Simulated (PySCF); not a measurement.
**Ionisation energy of U⁸⁵⁺ by level of theory**

U⁸⁵⁺ [He] 2s2 2p3 (4S) → U⁸⁶⁺ [He] 2s2 2p2 (3P), as a difference of total energies. All numbers are calculated (PySCF 2.14, the spin-free X2C one-electron Hamiltonian (Gaussian nucleus), in an even-tempered Gaussian basis (18 s from 75 bohr⁻², ratio 2.2; 13 p from 97 bohr⁻², ratio 2.2; 5 d from 360 bohr⁻², ratio 2.4; 5 f from 530 bohr⁻², ratio 2.4; 4 g from 800 bohr⁻², ratio 2.4)). Correlated levels: nothing frozen; virtual orbitals above 40 to 60 times the deepest correlated orbital energy dropped. The calculations carry no spin-orbit coupling.

```tsv
method	ionisation energy (eV)
UHF	27855.1
LDA	27843.2
PBE	27847.1
PBE0	27849.4
r2SCAN	27856.1
BHandHLYP	27852.8
B2PLYP	27852.8
MP2 (all electrons)	27855.7
SCS-MP2 (all electrons)	27855.2
```

Spin-orbit coupling is strong in these open shells (close to jj coupling). The scalar numbers leave it out and a first-order estimate fails, so it can dominate the gap to the real levels.

For this ion Breit and QED terms and the two-electron picture change, all absent here, outweigh the differences among the correlated methods.

For comparison: 26590 ± 220 eV (theoretical estimate listed by NIST; NIST Atomic Spectra Database, ionization energies).
